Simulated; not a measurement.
PBE against CCSD(T) for arsine. Each level is taken at its own relaxed geometries (where no basis is named, def2-TZVP; correlated levels with the program's default frozen cores; DFT functionals carry a dispersion term only where D3 is named; B3LYP without a tag has the VWN-RPA local term).

The structure compared is the lowest at CCSD(T) among those that both levels reach and that pass the checks made (modes over 15 cm⁻¹, clear bonding, no singlet with degenerate open orbitals and, where defined, T1 under 0.022 for singlets or 0.03 for open shells and <S²> within 0.1 of the pure value). Its geometry at CCSD(T):

```xyz
4

As     0.0024    -0.0011     0.6285
H     -0.7699    -1.0067    -0.2084
H     -0.4883     1.1700    -0.2057
H      1.2560    -0.1622    -0.2145
```
Charge 0, spin multiplicity 1.

| quantity | B3LYP/6-31G* | PBE | r2SCAN | B3LYP (VWN5) | PBE0 | MP2/6-31G* | CCSD(T) | PBE − CCSD(T) |
|---|---|---|---|---|---|---|---|---|
| mean As–H bond of the singlet (Å) | 1.533 | 1.536 | 1.520 | 1.526 | 1.522 | 1.522 | 1.519 | +0.016 |
| highest mode of the singlet (cm⁻¹) | 2196 | 2143 | 2218 | 2187 | 2229 | 2284 | 2248 | -105 |
| harmonic zero-point energy of the singlet (kcal/mol) | 13.70 | 13.25 | 13.73 | 13.61 | 13.77 | 14.18 | 13.93 | -0.69 |

Singlets are restricted at MP2/6-31G*. Singlets are unrestricted at B3LYP/6-31G*, PBE, r2SCAN, B3LYP (VWN5), PBE0, CCSD(T). CCSD(T) started from a stationary point reached with PBE0/def2-TZVP. Only some starts were tried; other isomers or loose complexes may lie lower. Multiplicity 3 is left out (loose pieces at CCSD(T)). Multiplicity 5 is left out (unconverged or unlike at the two levels, or too high above the lowest end found). Modes are matched by rank, not by symmetry. 

CCSD(T) is a level with limits of its own, so these are differences from it and not errors. Atoms up to krypton are treated without relativity. Differences are taken before rounding.
Bonds are judged by distance (1.2 times the sum of covalent radii, 1.32 for bridging hydrogen, 1.5 where pieces are held stiffly; atoms across a flat four-ring of two O, N, S or halogen bridges, and doubly bridged s-block atoms, are not joined).
